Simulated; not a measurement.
Someone proposes this structure and relaxes it. Ge2H4, multiplicity 1.

```xyz
6

Ge    -1.0208     0.0398     0.2341
Ge     1.0917     0.0231     0.1799
H     -1.8804    -1.2518     0.5577
H     -1.8491     1.0684    -0.5665
H      1.8258     1.3647    -0.1448
H      1.8327    -1.2442    -0.2604
```
Charge 0, spin multiplicity 1.

What does the optimisation end at, by PBE/def2-TZVP, unrestricted?

After 9 energy evaluations the energy has fallen by 16.9 kcal/mol and the intended bonds are there. The end point (C2h): minimum.

Final geometry:
Bond lengths (Å): Ge1–Ge2 2.299, Ge1–H3 1.555, Ge1–H4 1.555, Ge2–H5 1.555, Ge2–H6 1.555; angles (°): Ge2–Ge1–H3 115.4, Ge2–Ge1–H4 115.6, H3–Ge1–H4 108.1, Ge1–Ge2–H5 115.7, Ge1–Ge2–H6 115.6, H5–Ge2–H6 108.1.

No other multiplicity that converged ends lower. At the end point <S²> = 0.00. Bonds are judged by distance (1.2 times the sum of covalent radii, 1.32 for bridging hydrogen, 1.5 where pieces are held stiffly; atoms across a flat four-ring of two O, N, S or halogen bridges, and doubly bridged s-block atoms, are not joined).
